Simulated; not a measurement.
Results at the PBE0-D4/def2-TZVP geometry: HOMO–LUMO gap (B3LYP/def2-TZVPP) 5.97 eV; HOMO energy (B3LYP/def2-TZVPP) -6.84 eV; HOMO–LUMO gap (ωB97M-V/def2-TZVPP) 10.13 eV.

Each molecule was computed in one conformer, which needn't be the lowest.

Which molecule gave them?
A. `[OH][Hf]([OH])([OH])[OH]`
B. `O=C=[N][Hf]([OH])([OH])[F]`
C. `[OH][Hf]([OH])([SH])[SH]`
D. `C[O][Hf]([NH2])([Br])[Br]`

C. The others give `C[O][Hf]([NH2])([Br])[Br]`: 6.32, -7.47, 10.93; `O=C=[N][Hf]([OH])([OH])[F]`: 7.59, -8.29, 11.53; `[OH][Hf]([OH])([OH])[OH]`: 7.94, -8.26, 12.14.

B3LYP here is the variant with VWN-RPA as its local correlation; programs differ in this.

Wall-clock times of runs on species here: PBE0-D4/def2-TZVP vibrational analysis (2 runs), 1.8 to 4.3 min each. They ran on 4 threads of Arm Neoverse N1 or Arm Neoverse V1. Shared hosts; development build.
